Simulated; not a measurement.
Saddle point of CH9NOSi, singlet (CH₆OSi ([CH3][SiH2][OH]) + NH₃ → CH₇NSi ([CH3][SiH2][NH2]) + H₂O; bonds formed: Si1–N7, O2–H6; bonds broken: Si1–O2, H6–N7), PBE0-D4/def2-TZVP structure:

Si1  (-0.368, -0.452, 0.451)
O2  (-1.057, 0.811, -1.014)
H3  (0.263, -1.609, 1.217)
H4  (-1.796, -0.687, 0.774)
C5  (0.613, 0.961, 1.202)
H6  (-0.359, -0.101, -1.599)
N7  (0.144, -1.128, -1.235)
H8  (-0.747, 1.718, -1.011)
H9  (0.051, 1.896, 1.220)
H10  (1.524, 1.131, 0.618)
H11  (0.924, 0.709, 2.218)
H12  (1.140, -1.264, -1.346)
H13  (-0.331, -1.984, -1.495)
(Å)

Energies are electronic, without zero-point energy. Barriers and step energies count from the start structure reached by relaxing down the imaginary mode; all methods use the PBE0-D4 structures, on which another method's saddle can fall below an end. Computed with an electronic-structure code (basis: def2-TZVPP, with def2-QZVPP for the basis limit); correlated methods freeze the cores. B3LYP uses VWN-RPA correlation. Extrapolation: Hartree–Fock as exp(−7.88 √X), correlation as X^−2.97.

```csv
method,barrier (eV),step energy (eV)
SPW92,0.897,0.184
PBE-D4,1.231,0.216
BLYP-D4,1.433,0.265
r2SCAN-D4,?,0.285
B97M-V,1.567,0.325
PBE0-D4,?,0.233
B3LYP-D4,?,0.277
r2SCAN0-D4,1.462,0.285
BHLYP-D4,1.698,0.311
CAM-B3LYP-D4,1.527,0.288
wB97X-V,1.510,0.290
wB97M-V,1.490,0.299
B2PLYP,1.565,0.295
PBE-QIDH,1.467,0.265
RPA on PBE,1.545,0.301
HF,2.189,0.383
MP2,1.482,0.279
CCSD,1.652,0.303
CCSD(T),1.551,0.289
```

Task: Fill in the withheld barriers. (An estimate is asked for; the value comes from the calculation.)

Result: Computed: PBE0-D4 1.369; B3LYP-D4 1.526; r2SCAN-D4 1.375 eV. Each is the energy of the saddle less that of the start structure, by the same method.

For comparison, the barrier by CCSD(T) at an estimated basis limit (MP2 extrapolated from triple and quadruple zeta, plus CCSD(T) − MP2 in triple zeta) is 1.542 eV.

T1 diagnostic: at most 0.011.

Labels in which every atom is bracketed show which atoms are joined, not bond orders.

For scale, one of the runs: CCSD(T)/def2-TZVPP, 261 basis functions, launched by `dft run in.yaml --threads 4 --pin off --events-out ev --progress --plain --max-ram 9574MiB`. Hardware: 4 CPU threads of an Arm Neoverse V1, shared host. Wall time 3.1 min; peak host memory 6.3 GiB.
